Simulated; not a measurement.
C2H3NSi, SMILES `[C-]#[N+][C][SiH3]` (charge 0, multiplicity 3).

Cartesian coordinates (Å):
SMILES: [C-]#[N+][C][SiH3]
```xyz
7

C      3.0711    -0.5727    -0.1633
N      1.8943    -0.3871     0.0392
C      0.6764    -0.2064     0.3020
Si    -1.0683     0.2107     0.0076
H     -1.7390     0.2803     1.3259
H     -1.6879    -0.8478    -0.8286
H     -1.1466     1.5230    -0.6828
```
Charge 0, spin multiplicity 3.

Question: Give the CASSCF energy and the corrected energy for frozen-core SC-NEVPT2@CASSCF(2e,2o)/cc-pVTZ // PBE0-D3(BJ)/def2-TZVP.

Answer: 
- CASSCF energy: -420.7820 Ha (equal to the ROHF energy: a triplet in (2e,2o) is a single configuration, with both active orbitals singly occupied by construction)
- corrected energy: -421.3553 Ha
